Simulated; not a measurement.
A set of 12 reactions (ligand exchange), with CCSD(T)/CBS values in kJ/mol:

```csv
reaction,ΔE
`OB[SiH](F)[AlH2]` + `[SiH3]S` → `OBS[SiH3]` + `F[SiH2][AlH2]`,-90.7
`C[SiH](O)S` + `[OH][GeH2][OH]` → `C[SiH](O)[O][GeH2][OH]` + H₂S,-67.3
`F[SiH2]C(F)[SiH3]` + `N[SiH2][SiH3]` → `F[SiH2]N[SiH2][SiH3]` + `FC[SiH3]`,-92.6
`C=C(N)[O][GeH3]` + `O[AsH2]` → `O[AsH][GeH3]` + `C=C(N)O`,-10.0
`[SiH3]BCBr` + `[NH2][GaH][SiH3]` → `[SiH3][NH][GaH][SiH3]` + `BCBr`,-64.9
`B[SiH2][GeH3]` + `BO` → `BO[SiH2][GeH3]` + BH₃,-83.6
`CSC(F)[SiH3]` + `S[SiH]1CO1` → `[SiH3]S[SiH]1CO1` + `CSCF`,-79.4
`[AlH2][NH][SiH2][GeH3]` + `C=CN[SiH2]Cl` → `C=C[N]([GeH3])[SiH2]Cl` + `[AlH2][NH][SiH3]`,1.7
`NC([SiH3])[SiH2]O` + `[NH2][SnH2][OH]` → `[OH][SnH2][NH][SiH3]` + `NC[SiH2]O`,-75.7
`[BH2][AlH][O][SiH3]` + `CN[SiH2][SiH3]` → `BN(C)[SiH2][SiH3]` + `[AlH2][O][SiH3]`,-185.0
`C#C[O][SbH2]` + `C=NCO` → `C=NC[O][SbH2]` + `C#CO`,14.7
`[SiH3][NH][SnH3]` + `[OH][Cd][OH]` → `[OH][Cd][O][SiH3]` + `[NH2][SnH3]`,-46.7
```

Program: an electronic-structure code. Geometries: PBE0-D4/def2-TZVP. ΔE: electronic, gas phase. CCSD(T)/CBS adds triple-zeta CCSD(T) − MP2 to the extrapolated MP2 energy (def2 sets, frozen cores). This one scheme is used for every species. DFT in def2-TZVPP. B3LYP here is the variant with VWN-RPA as its local correlation; programs differ in this. def2 core potentials past Kr. For As, Br, Cd, Ga, Ge, Sb, Sn outer-core shells are correlated without core-valence functions, which leaves a few kJ/mol of doubt a bond. Scalar relativity is left out up to krypton. Each species was taken in one conformer, which may not be the lowest. Close contacts that the SMILES don't draw, and that count in the energies: Br···B 2.29 Å in `[SiH3]BCBr`; Br···B 2.32 Å in `BCBr`.

(1) Give the mean, mean absolute and largest difference (level minus CCSD(T)/CBS, kJ/mol) for: PBE0-D4, B3LYP-D4, ωB97M-V, B2PLYP, PBE, r2SCAN, B3LYP, HF/def2-TZVPP, MP2/def2-TZVPP, SCS-MP2/def2-TZVPP, CCSD/def2-TZVPP, HF/def2-QZVPP, MP2/def2-QZVPP, HF/CBS(def2). (Best estimate.)

The largest T1 diagnostic in the set is 0.017, for `[OH][Cd][OH]` (customary mark 0.02).

CCSD(T)/CBS is a level of theory with its own doubt, and the functionals carry their triple-zeta basis error, so these figures describe this set and don't rank the functionals.

Answers

(1) Computed: 
```
             level  mean  mean absolute  largest
           PBE0-D4   5.0            7.6     17.8
          B3LYP-D4   0.7            2.5      7.5
           ωB97M-V   0.0            2.3     -4.4
            B2PLYP  -0.4            2.7     -6.8
               PBE   9.9           12.7     29.6
            r2SCAN   2.8            5.1     14.1
             B3LYP   3.0            5.5     17.3
     HF/def2-TZVPP  -5.2           12.4    -24.5
    MP2/def2-TZVPP  -4.2            5.3    -11.3
SCS-MP2/def2-TZVPP  -4.0            6.5    -10.7
   CCSD/def2-TZVPP  -0.9            3.3     -7.5
     HF/def2-QZVPP  -5.6           12.8    -26.5
    MP2/def2-QZVPP  -3.9            4.8    -10.1
      HF/CBS(def2)  -5.7           12.9    -26.8
```

Wall times of runs on species here (3 to 15 atoms): PBE0-D4/def2-TZVPP single point (48 runs), 0.25 to 9 s each on 2 to 4 threads, plus one NVIDIA H100 GPU for 2 of the runs; B97M-V/def2-TZVPP single point (36 runs), 0.55 to 15 s each on 2 to 4 threads; wB97M-V/def2-TZVPP single point (48 runs), 0.7 to 20 s each on 2 to 4 threads, plus one NVIDIA H100 GPU for 2 of the runs; CCSD(T)/def2-QZVPP single point (5 runs), 4.6 to 37 s each on 2 to 4 threads, plus one NVIDIA H100 GPU for one of the runs; PBE0-D4/def2-TZVP relaxation (48 runs), 0.6 s to 1.9 min each on 2 to 4 threads, plus one NVIDIA H100 GPU for 2 of the runs; PBE0-D4/def2-TZVP vibrational analysis (35 runs), 2.9 s to 4.5 min each on 2 to 4 threads. They ran on various AMD EPYC, Arm Neoverse and Intel Xeon processors (where recorded). Some hosts and some GPUs were shared with other jobs. The program was a development build.
